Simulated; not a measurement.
Reactions of CH7ClOSi2 (`CO[SiH]([SiH3])Cl`).

Calculated with an electronic-structure code (gas phase, PBE0-D4/def2-TZVP geometries, no zero-point term in ΔE). CCSD(T)/CBS adds triple-zeta CCSD(T) − MP2 to the extrapolated MP2 energy (def2 sets, frozen cores). This one scheme is used for every species. For Ga, Se outer-core shells are correlated without core-valence functions, which leaves a few kJ/mol of doubt a bond. Scalar relativity is left out up to krypton. Each species was taken in one conformer, which may not be the lowest.

Q: Order these by ΔE at CCSD(T)/CBS, lowest first. (Best estimate.)
A. `CO[SiH]([SiH3])Cl` + `CO[SiH](C)O` → `CO[Si@H](O)C[Si@@H](Cl)OC` + SiH₄
B. `CO[SiH]([SiH3])Cl` + CH₃OH → `CO[SiH](Cl)OC` + SiH₄
C. `CO[SiH]([SiH3])Cl` + `[NH2][GaH][SiH3]` → `[SiH3][NH][GaH][SiH3]` + `CO[SiH2]Cl`
D. `CO[SiH]([SiH3])Cl` + `O[SiH3]` → `O[SiH2][SiH]([SiH3])Cl` + CH₃OH
E. `CO[SiH]([SiH3])Cl` + `OC(O)=[Se]` → `OC(=[Se])O[SiH3]` + `CO[SiH2]Cl`
F. `CO[SiH]([SiH3])Cl` + `BCOC` → `BC([SiH3])OC` + `CO[SiH2]Cl`
G. `CO[SiH]([SiH3])Cl` + `O[SiH]1C=N1` → `CO[SiH2][SiH3]` + `O[SiH]1N=C1Cl`
H. `CO[SiH]([SiH3])Cl` + `CB(N)N` → `CCB(N)N` + `O[SiH]([SiH3])Cl`

A: B (-118.0 kJ/mol), E (-88.4 kJ/mol), C (-58.0 kJ/mol), H (-40.5 kJ/mol), A (-27.2 kJ/mol), F (+1.2 kJ/mol), D (+103.0 kJ/mol), G (+143.7 kJ/mol).

Largest T1 diagnostic: 0.016, for `OC(=[Se])O[SiH3]`.

Wall times of runs on species here (5 to 20 atoms): PBE0-D4/def2-TZVP relaxation (21 runs), 2 to 98 s each on 2 to 4 threads, plus one NVIDIA H100 GPU for 3 of the runs; PBE0-D4/def2-TZVP vibrational analysis (14 runs), 9 s to 3.2 min each on 2 to 4 threads. They ran on various AMD EPYC, Arm Neoverse and Intel Xeon processors (where recorded). Some hosts and some GPUs were shared, and the program was a development build.
